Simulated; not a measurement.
Reactions of GeH6O2Si, SMILES `O[SiH2][GeH2][OH]`.

Program: an electronic-structure code. Geometries: PBE0-D4/def2-TZVP. ΔE: electronic, gas phase. CCSD(T)/CBS adds triple-zeta CCSD(T) − MP2 to the extrapolated MP2 energy (def2 sets, frozen cores). This one scheme is used for every species. DFT in def2-TZVPP. Elements past krypton have def2 core potentials. For Ge, In, Na, Se outer-core shells are correlated without core-valence functions, which leaves a few kJ/mol of doubt a bond. Scalar relativity is left out up to krypton. One conformer a species, not always the lowest.

| reaction | ωB97X-V (kcal/mol) | CCSD/CBS(def2) (kcal/mol) |
| --- | --- | --- |
| `O[SiH2][GeH2][OH]` + `[Na][SH]` → `O[SiH2][GeH2][SH]` + `[OH][Na]` | 11.0 | 9.8 |
| `O[SiH2][GeH2][OH]` + `NCF` → `[OH][GeH2][NH]CF` + silanol | -4.4 | -4.5 |
| `O[SiH2][GeH2][OH]` + `[SeH][SiH2][SeH]` → `O[SiH2][SiH2][SeH]` + `[OH][GeH2][SeH]` | -0.4 | 0.8 |
| `O[SiH2][GeH2][OH]` + `BO[Si](O)(O)O` → `[BH2][GeH2][OH]` + `O[SiH2]O[Si](O)(O)O` | 2.8 | 1.3 |
| `O[SiH2][GeH2][OH]` + `C=C[SiH2]N` → `C=C[SiH2]N[SiH2]O` + `[OH][GeH3]` | -17.3 | -17.7 |
| `O[SiH2][GeH2][OH]` + `C=C[O][InH2]` → `C=C[SiH](O)[GeH2][OH]` + `[OH][InH2]` | -13.8 | -15.8 |
| `O[SiH2][GeH2][OH]` + `C=[C](C)[AlH][CH3]` → `C[SiH](O)[GeH2][OH]` + `C=[CH][AlH][CH3]` | -9.8 | -10.3 |
| `O[SiH2][GeH2][OH]` + `CNC(N)=S` → `NC(=S)[SiH2]O` + `C[NH][GeH2][OH]` | -1.0 | -3.6 |
| `O[SiH2][GeH2][OH]` + H₂ → `[OH][GeH3]` + silanol | -3.9 | -4.3 |
| `O[SiH2][GeH2][OH]` + `CBN([SiH3])[SiH3]` → `C[SiH2][GeH2][OH]` + `OBN([SiH3])[SiH3]` | -13.1 | -12.3 |

Task: Give the CCSD(T)/CBS values in the same order. (An estimate is asked.)

Result: the program gave: 9.4, -4.7, 0.5, 1.9, -17.8, -16.2, -10.3, -4.5, -3.2, -12.6 kcal/mol.

Largest T1 diagnostic: 0.017, for `[OH][InH2]`.

Wall times of runs on species here (2 to 15 atoms): PBE0-D4/def2-TZVPP single point (29 runs), 0.05 to 11 s each on 2 to 4 threads, plus one NVIDIA H100 GPU for 5 of the runs; PBE0-D4/def2-TZVP vibrational analysis (18 runs), 0.15 s to 5.6 min each on 2 to 4 threads, plus one NVIDIA H100 GPU for 2 of the runs. They ran on various AMD EPYC, Arm Neoverse and Intel Xeon processors (where recorded). Some hosts and some GPUs were shared, and the program was a development build.
